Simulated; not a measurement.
Values are calculated unless marked as measured or tabulated.
Coulomb parameter of the 3d shell of the zinc ion Zn3+ in the model configuration [Ar] 3d8 4p1, as a second difference U = [E(n + 1) + E(n - 1) - 2 E(n)] / (1)^2 with all orbitals relaxed. "Bare": the charge of the atom changes with n. "Screened": the 4p shell takes up the change at fixed total charge, which measures U(3d,3d) + U(4p,4p) - 2 U(3d,4p). Code: a radial shooting solver on a logarithmic mesh with Libxc functionals. Model: scalar-relativistic Kohn-Sham, r2SCAN, spin-unpolarised, spherical densities, finite nucleus; meta-GGA in the generalised Kohn-Sham scheme; Fermi nuclear charge, rms radius 3.9283 fm. Estimate both.

Answer. U(bare) = 22.391 eV, U(screened by 4p) = 6.986 eV, against the Slater integral F0(3d,3d) = 32.198 eV with frozen orbitals.

Run times: 5 timed runs behind this took 0.08 to 0.09 s of wall time each (median 0.08 s), on one thread (processor not recorded).
